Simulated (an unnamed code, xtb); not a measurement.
System: sum formula SiHF, charge 0, multiplicity 3. This is an excited triplet: at this geometry the singlet lies 1.43 eV lower at CCSD(T)/CBS(aug-cc-pV(T+d)Z,aug-cc-pV(Q+d)Z). SMILES: F[SiH]

Atoms: Si1, H2, F3. Bonds: Si1-H2, Si1-F3.

Optimised bond lengths (Å) and angles (degrees) at several levels: GFN-FF with xtb; SVWN5/def2-TZVP with the unnamed code; wB97X-V/def2-TZVP with the unnamed code. GFN-FF is a force field and takes no account of spin state, so its geometry is not specific to the triplet.

| coordinate | GFN-FF | SVWN5/def2-TZVP | wB97X-V/def2-TZVP |
|---|---|---|---|
| Si1-H2 | 1.431 | 1.510 | [?] |
| Si1-F3 | 1.585 | 1.607 | [?] |
| H2-Si1-F3 | 91.1 | 112.8 | [?] |

Complete the blanks.


- Si1-H2, wB97X-V/def2-TZVP: 1.492
- Si1-F3, wB97X-V/def2-TZVP: 1.611
- H2-Si1-F3, wB97X-V/def2-TZVP: 113.7
